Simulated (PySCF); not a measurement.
CH3BO, neutral, multiplicity 1. Atoms are numbered in the order given.

```xyz
6

B      0.0000     0.0000    -1.3296
H     -1.0163    -0.5868    -1.6486
H      0.0000     1.1735    -1.6486
H      1.0163    -0.5868    -1.6486
O      0.0000     0.0000     1.3182
C      0.0000     0.0000     0.1747
```

Geometry: PBE-D3(BJ)/def2-TZVP. The isomer is the one that the SMILES or the coordinates give; other isomers of the formula were not compared.

Calculation: PBE0/def2-TZVPD (PySCF).

Gas-phase values at a fixed geometry.

```json
{
  "total_energy": "-139.85356 hartree",
  "point_group": "C3v",
  "highest_occupied_level": "-9.60 eV",
  "lowest_empty_level": "-1.54 eV",
  "orbital_gap": "8.05 eV",
  "dipole_moment": "1.21 D",
  "quadrupole, principal values (traceless, Buckingham form, about the centre of nuclear charge)": "-3.34, 1.67, 1.67 D·Å",
  "mean_static_polarisability": "34.3 bohr³ (5.08 Å³)",
  "polarisability_principal_values": "28.3, 28.3, 46.2 bohr³"
}
```
